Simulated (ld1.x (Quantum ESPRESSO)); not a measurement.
# How hard is this H (Z = 1) PAW potential?

```json
{
  "Element": "hydrogen",
  "Generator": "ld1.x (Quantum ESPRESSO) 7.5",
  "Type": "PAW",
  "Functional": "PBEsol",
  "Relativity": "scalar-relativistic",
  "Frozen core": "none",
  "Valence charge": "1",
  "Reference configuration": "1s1",
  "Partial waves": "1s (bound): rcut 1.15, rcutus 1.35 bohr; 1s channel at -0.05 Ry: rcut 1.15, rcutus 1.35 bohr; 2p channel at 0.05 Ry: rc 1.25 bohr",
  "Local potential": "the p channel",
  "Core correction": "none",
  "Augmentation charge": "BESSEL, radius 0.80 bohr"
}
```

The pseudo-atom Hamiltonian at the reference potential is diagonalised in spherical Bessel functions j_l(qr) that vanish at 20 bohr, with q² up to the cutoff. All-electron valence levels (Ry): 1s -0.4654.

Question: How do the lowest levels (Ry) of each channel move with the cutoff, and are there ghosts?

Answer:

| cutoff (Ry) | s #1 | p #1 | d #1 | d #2 | f #1 | f #2 | Σ f·Δε (mRy) |
| --- | --- | --- | --- | --- | --- | --- | --- |
| 8 | -0.4406 | 0.0306 | 0.0772 | 0.1852 | 0.1193 | 0.2590 | 24.8 |
| 10 | -0.4510 | 0.0306 | 0.0772 | 0.1852 | 0.1193 | 0.2590 | 14.4 |
| 12 | -0.4574 | 0.0306 | 0.0772 | 0.1852 | 0.1193 | 0.2590 | 8.0 |
| 15 | -0.4613 | 0.0306 | 0.0772 | 0.1852 | 0.1193 | 0.2590 | 4.1 |
| 18 | -0.4641 | 0.0306 | 0.0772 | 0.1852 | 0.1193 | 0.2590 | 1.3 |
| 21 | -0.4648 | 0.0306 | 0.0772 | 0.1852 | 0.1193 | 0.2590 | 0.5 |
| 25 | -0.4652 | 0.0306 | 0.0772 | 0.1852 | 0.1193 | 0.2590 | 0.2 |
| 30 | -0.4653 | 0.0306 | 0.0772 | 0.1852 | 0.1193 | 0.2590 | 0.0 |
| 400 | -0.4654 | 0.0306 | 0.0772 | 0.1852 | 0.1193 | 0.2590 | 0.0 |

Result: no extra level below or beside the all-electron valence levels (s, p, d, f tested); 10 mRy is reached at 12 Ry and 1 mRy at 21 Ry.

Time and hardware: the calculation behind this needed 0.33 s of wall time on one thread (processor not recorded).
